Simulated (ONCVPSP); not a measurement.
## PBE ONCV dataset for U, scalar-relativistic all-electron reference.

ONCVPSP 4.0.1 input, shortened (lines: element, Z, core and valence counts, functional; n l f; lmax; l rc ep ncon nbas qcut; lloc lpopt rc5 dvloc0; l nproj debl; icmod fcfact rcfact), PBE, scalar-relativistic:

```
  U 92.00   13    5        4      upf
    1    0    2.00
    2    0    2.00
    2    1    6.00
    3    0    2.00
    3    1    6.00
    3    2   10.00
    4    0    2.00
    4    1    6.00
    4    2   10.00
    4    3   14.00
    5    0    2.00
    5    1    6.00
    5    2   10.00
    5    3    2.00
    6    0    2.00
    6    1    6.00
    6    2    2.00
    7    0    2.00
    3
    0    2.30    0.00    4    7    6.30
    1    1.85    0.00    3    6    4.40
    2    3.75    0.00    4    9    3.70
    3    1.45    0.00    5   10   11.50
    4    5    1.30    0.00
    0    2    0.50
    1    2    2.80
    2    1    1.10
    3    2    2.30
    3    3.00    1.10
```

(1) Estimate the cutoffs (Ha) at which the residual kinetic energy of the hardest occupied pseudo-wave falls to 1 and 0.1 mHa per electron.

(2) Does the potential have ghost states?

(3) Which valence shell sets the plane-wave cutoff?

(4) Tests: 5f3 6s2 6p6 6d1 7s2; 5f3 6s2 6p6 6d1 7s1; 5f3 6s2 6p6 6d1 7s0; 5f3 6s2 6p6 6d0 7s2. Which has the largest error in its energy relative to the reference configuration, and how large is it?

## Answers

(1) 51 Ha and 58 Ha.

(2) Ghosts flagged at negative energy: s at -172.4 eV; GHOST(+) flagged for p at 49.7 eV. A true bound ghost makes a file unfit for plane-wave use.

(3) 5f: 51 Ha for 1 mHa per electron, against 19 Ha for 6p.

(4) 5f3 6s2 6p6 6d0 7s2, with -183 meV (all-electron minus pseudo) on +3.24 eV.

Time and hardware: the ONCVPSP run behind this needed 4.8 s on one thread (processor not recorded).
